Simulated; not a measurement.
Cost and result up the ladder for Al(OMe2)H3 (C₂H₉AlO) (13 atoms). The state is a singlet with charge 0. Geometry: PBE0-D4/def2-SVP.

```xyz
13

Al   -1.3707   -0.2087   -1.2216
O     0.0467    0.2776    0.1085
C     1.3987    0.3511   -0.3163
C    -0.1246   -0.1078    1.4634
H     1.3916    0.6862   -1.3608
H     1.8807   -0.6378   -0.2434
H     1.9415    1.0800    0.3056
H     0.2744   -1.1221    1.6297
H     0.3906    0.6109    2.1195
H    -1.2019   -0.0927    1.6701
H    -2.6536    0.2384   -0.3697
H    -1.0981   -1.7887   -1.3486
H    -0.8753    0.7136   -2.4363
```

The program on 4 threads of Arm Neoverse N1 on a shared host. Times are rough, and most runs start from the orbitals of an earlier one. ωB97X-V/def2-TZVP serves as the yardstick here, not as an exact answer. Differences are given only for rows in sets of like size (and for xTB, whose basis is part of the method), since another set adds its own error. Binding counts from free atoms at the same level (Al doublet, O triplet, C triplet, H doublet; other spins of the atoms weren't run), without zero-point energy or a counterpoise term.

B3LYP takes the VWN-RPA correlation. Correlated methods freeze 8 core orbitals.

Correlated methods converge slowly with the basis.

```json
{"level": "PBE-D4/def2-TZVP", "functions": "184", "binding energy per atom (eV)": "3.47", "difference from ωB97X-V/def2-TZVP (eV)": "0.00"}
{"level": "PBE0-D4/def2-TZVP", "functions": "184", "binding energy per atom (eV)": "3.43", "difference from ωB97X-V/def2-TZVP (eV)": "-0.03"}
{"level": "HF/STO-3G", "functions": "33", "binding energy per atom (eV)": "3.42", "difference from ωB97X-V/def2-TZVP (eV)": "–"}
{"level": "B3LYP-D4/6-31G", "functions": "58", "binding energy per atom (eV)": "3.35", "difference from ωB97X-V/def2-TZVP (eV)": "–"}
{"level": "PBE0-D4/def2-SVP", "functions": "105", "binding energy per atom (eV)": "3.46", "difference from ωB97X-V/def2-TZVP (eV)": "–"}
{"level": "CCSD(T)/def2-TZVPP", "functions": "261", "binding energy per atom (eV)": "3.39", "difference from ωB97X-V/def2-TZVP (eV)": "-0.07"}
{"level": "MP2/def2-TZVP", "functions": "184", "binding energy per atom (eV)": "3.34", "difference from ωB97X-V/def2-TZVP (eV)": "-0.12"}
{"level": "BHLYP-D4/def2-TZVP", "functions": "184", "binding energy per atom (eV)": "3.38", "difference from ωB97X-V/def2-TZVP (eV)": "-0.08"}
{"level": "BLYP-D4/def2-TZVP", "functions": "184", "binding energy per atom (eV)": "3.43", "difference from ωB97X-V/def2-TZVP (eV)": "-0.03"}
{"level": "ωB97X-V/def2-TZVP", "functions": "184", "binding energy per atom (eV)": "3.46", "difference from ωB97X-V/def2-TZVP (eV)": "0.00"}
{"level": "B3LYP-D4/def2-TZVP", "functions": "184", "binding energy per atom (eV)": "3.45", "difference from ωB97X-V/def2-TZVP (eV)": "-0.01"}
{"level": "HF/6-31G", "functions": "58", "binding energy per atom (eV)": "2.41", "difference from ωB97X-V/def2-TZVP (eV)": "–"}
{"level": "r2SCAN-D4/def2-TZVP (with forces)", "functions": "184", "binding energy per atom (eV)": "3.45", "difference from ωB97X-V/def2-TZVP (eV)": "-0.01"}
{"level": "PBE-D4/def2-SVP", "functions": "105", "binding energy per atom (eV)": "3.50", "difference from ωB97X-V/def2-TZVP (eV)": "–"}
```

Task: Estimate how long each takes.

Result: HF/STO-3G 0.2 s; HF/6-31G 0.35 s; B3LYP-D4/6-31G 1.3 s; PBE-D4/def2-SVP 1.4 s; PBE0-D4/def2-SVP 1.7 s; PBE-D4/def2-TZVP 2.3 s; BLYP-D4/def2-TZVP 2.4 s; MP2/def2-TZVP 2.4 s; B3LYP-D4/def2-TZVP 3 s; BHLYP-D4/def2-TZVP 3 s; PBE0-D4/def2-TZVP 3.1 s; r2SCAN-D4/def2-TZVP (with forces) 6 s; ωB97X-V/def2-TZVP 9.5 s; CCSD(T)/def2-TZVPP 9.8 min. On shared hardware such times vary by a factor of up to 3.
